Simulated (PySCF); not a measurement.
Calculation: TPSSh-D3(BJ)/def2-TZVP // PBE-D3(BJ)/def2-SVP in PySCF. All species are isolated molecules in the gas phase. One relaxed conformer stands for a flexible species; it need not be the lowest. 

Reference species: [W(CH3)6] (neutral, multiplicity 1).

```json
{
  "coordination_number": "6",
  "HOMO": "-6.40 eV",
  "mean_distance_from_the_central_atom_to_its_bonded_neighbours": "2.169 Å",
  "charge on the central atom (Mulliken)": "0.83 e"
}
```

Changed species: [W(Cl)4(CH3)2] (2 of 6 Cl replaced by CH3; the reference has 6 of 6 Cl replaced by CH3).

Predict the effect on the coordination number, HOMO, mean distance from the central atom to its bonded neighbours and charge on the central atom (Mulliken).

the coordination number stays essentially unchanged; the HOMO falls by 1.32 eV, to -7.72 eV; the mean distance from the central atom to its bonded neighbours increases by 0.112 Å, to 2.281 Å; the charge on the central atom (Mulliken) rises by 0.19 e, to 1.02 e.
